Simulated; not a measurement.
The gradient vanishes at this geometry of B2H2.

```xyz
4

B     -0.7088    -0.0021    -0.2664
B      0.7088     0.0020     0.2663
H     -1.8117    -0.0053    -0.6808
H      1.8117     0.0053     0.6808
```
Charge 0, spin multiplicity 3.

Problem. Is this stationary point a minimum or a saddle point for frozen-core CCSD(T)/def2-TZVP, unrestricted? Give the evidence from the Hessian.

Solution. Minimum. Harmonic wavenumbers (cm⁻¹): 560, 560, 621, 621, 1264, 2786, 2825. No other multiplicity that converged ends lower. At this point <S²> of the reference = 2.01.
